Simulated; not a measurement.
Results of a calculation; reference values are marked as such.
Ca, configuration [Ar] 4s2 (the NIST ground configuration). Code: a radial shooting solver on a logarithmic mesh with Libxc functionals. Model: non-relativistic Kohn-Sham, TPSS, spin-polarised, spherical densities, point nucleus; meta-GGA in the generalised Kohn-Sham scheme.

Local quantities along the radius. ELF = 1/(1 + alpha^2) is the electron localisation function; alpha = (tau - tau_W)/tau_unif compares the Pauli kinetic energy density with that of the uniform gas (summed over spins); 4 pi r^2 rho is in e/bohr.

r (bohr)	ELF	alpha	4 pi r^2 rho
0.002508	1.000	0.01209	0.3806
0.003292	1.000	0.01261	0.6356
0.00432	1.000	0.01333	1.051
0.005671	1.000	0.01434	1.715
0.007444	1.000	0.01578	2.753
0.00977	1.000	0.01791	4.323
0.01282	1.000	0.02115	6.593
0.01683	0.999	0.02633	9.683
0.02227	0.999	0.03549	13.66
0.02924	0.997	0.05203	17.87
0.03837	0.993	0.08577	21.53
0.05037	0.974	0.1631	23.40
0.06611	0.885	0.3606	22.60
0.08678	0.577	0.8569	19.68
0.1139	0.280	1.605	17.19
0.1495	0.312	1.483	18.05
0.1962	0.616	0.7892	22.09
0.2576	0.822	0.4660	24.57
0.3381	0.846	0.4273	20.79
0.4438	0.586	0.8409	12.47
0.5825	0.118	2.736	6.605
0.7646	0.334	1.412	6.530
1.004	0.840	0.4367	7.795
1.317	0.864	0.3974	6.131
1.743	0.597	0.8210	2.927
2.288	0.105	2.926	1.086
3.003	0.201	1.991	0.6733
3.942	0.950	0.2304	0.5769
5.174	0.999	0.02551	0.3239
6.791	1.000	0.002705	0.09439
8.914	1.000	0.0001943	0.01434
11.7	1.000	8.332e-06	0.0009312

On this mesh the ELF has minima near r = 0.13, 0.58, 2.6 bohr, which separate the shells, and maxima near 0.30 (0.85), 1.1 (0.88).

Timing: the run behind this took 0.15 s of wall time on one thread (processor not recorded).
